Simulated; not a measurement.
Born–Oppenheimer molecular dynamics of C3H9BO (14 atoms, charge 0, multiplicity 1). It starts from a rough guess of a transition structure, not a stationary point.

Method: UKS revPBE/6-31G.

* ensemble: NVE (velocity Verlet)
* time step: 0.5 fs
* steps asked: 150
* starting velocities drawn for: 300 K
* seed: 532004

First frame:

```xyz
14
Properties=species:S:1:pos:R:3
B -0.315 0.644 0.887
C 1.124 -0.040 -0.066
C 0.675 -1.324 -0.763
O 0.028 0.645 2.136
H 0.871 0.170 1.298
C -1.621 1.025 0.076
H 2.096 -0.235 0.416
H 1.325 0.742 -0.800
H 1.459 -1.728 -1.405
H -0.199 -1.138 -1.383
H 0.413 -2.090 -0.034
H -2.203 0.132 -0.142
H -2.257 1.693 0.650
H -1.396 1.503 -0.873
```

(1) How far do the bonds stretch over the last three quarters of this one trajectory? (Pairs bonded in most of those frames.)

Results:

(1) 
| bond | mean (Å) | spread (Å) | shortest | longest |
| --- | --- | --- | --- | --- |
| B1–C2 | 1.655 | 0.121 | 1.44 | 1.81 |
| B1–O4 | 1.435 | 0.095 | 1.26 | 1.56 |
| B1–C6 | 1.655 | 0.157 | 1.42 | 1.90 |
| C2–C3 | 1.576 | 0.053 | 1.51 | 1.68 |
| C2–H7 | 1.123 | 0.034 | 1.06 | 1.18 |
| C2–H8 | 1.115 | 0.012 | 1.08 | 1.13 |
| C3–H9 | 1.112 | 0.029 | 1.06 | 1.16 |
| C3–H10 | 1.106 | 0.016 | 1.08 | 1.13 |
| C3–H11 | 1.108 | 0.029 | 1.06 | 1.15 |
| O4–H5 | 1.020 | 0.095 | 0.85 | 1.16 |
| C6–H12 | 1.112 | 0.027 | 1.06 | 1.15 |
| C6–H13 | 1.115 | 0.039 | 1.05 | 1.17 |
| C6–H14 | 1.107 | 0.007 | 1.09 | 1.12 |

Mean temperature of the second half: 970 K. The conserved energy stayed within 0.98 meV per atom of its start (net change 0.13 meV per atom), so the integration is sound. The system heated up, since it started high on the potential surface and ran downhill. A run of 0.075 ps of so small a system gives no equilibrium averages. The orbitals stay closed-shell, which can raise the energy where a bond breaks towards radicals; this wasn't checked here. Limits of this set-up: no polarisation functions.

Time of the run: 10 min on 1 thread of Arm Neoverse V2, on a shared host, peak memory 0.14 GiB.
